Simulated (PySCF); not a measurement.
Labels have come off several samples. The candidates:

A. `CC(=C)C(=C)B(O)O`
B. SMILES B1(C2CC2)OCCO1
C. SMILES B(/C=C1\[C@H](C)C1)(O)O

Spectrum 1. 13C{1H} NMR (computed): δ 155.5 (C), 148.7 (C), 130.7 (CH2), 128.5 (CH2), 22.2 (CH3).

Spectrum 2. 13C{1H} NMR (computed): δ 169.7 (C), 114.7 (CH), 18.9 (CH3), 14.3 (CH), 11.7 (CH2).

Spectrum 3. 13C{1H} NMR (computed): δ 68.1 (CH2), 6.3 (CH2), -6.6 (CH).

PySCF 2.14.0 with density-fitted response routines calculation with J couplings at B3LYP/pcJ-1 (spin–dipole term left out of most H,H and C,H couplings), geometry: PBE0-D3(BJ)/def2-SVP and NMR shieldings at PBE0/pcSseg-1/GIAO; in vacuum, equivalent nuclei averaged, relativity neglected, single conformer.

Chemical shifts δ = σref − σ; 13C vs TMS, all at this level. Carbons bonded to boron are broad in practice. Shifts are as computed. Against solution values, carbons near 30 ppm lie about +2 ppm off and those near 130 ppm about +5 ppm. Of 1313 compounds with measured shifts, 239 miss one by over three times the rms of a fit or turn the order of signals round; such compounds aren't used in these exercises.

Match each spectrum to its structure.

Results:

1–A, 2–C, 3–B.

- Spectrum 1 (A): 5 13C signals; δC 155.5 is a fully substituted alkene carbon; δC 148.7 is a fully substituted alkene carbon.
- Spectrum 2 (C): 5 13C signals; δC 114.7 is an alkene CH; δC 18.9 is a methyl carbon.
- Spectrum 3 (B): 3 13C signals; δC 68.1 is an sp3 CH2 bonded to O; δC 6.3 is a three-membered-ring carbon.

Wall time of the runs with 17 atoms in the input: PBE0/pcSseg-1 NMR shielding (3 runs), 47 to 56 s each; B3LYP/pcJ-1 indirect spin-spin coupling (3 runs), 2.6 to 2.8 min each. They ran on one thread of Arm Neoverse N1. This isn't a like-for-like benchmark. The hosts were shared, so the times are rough.
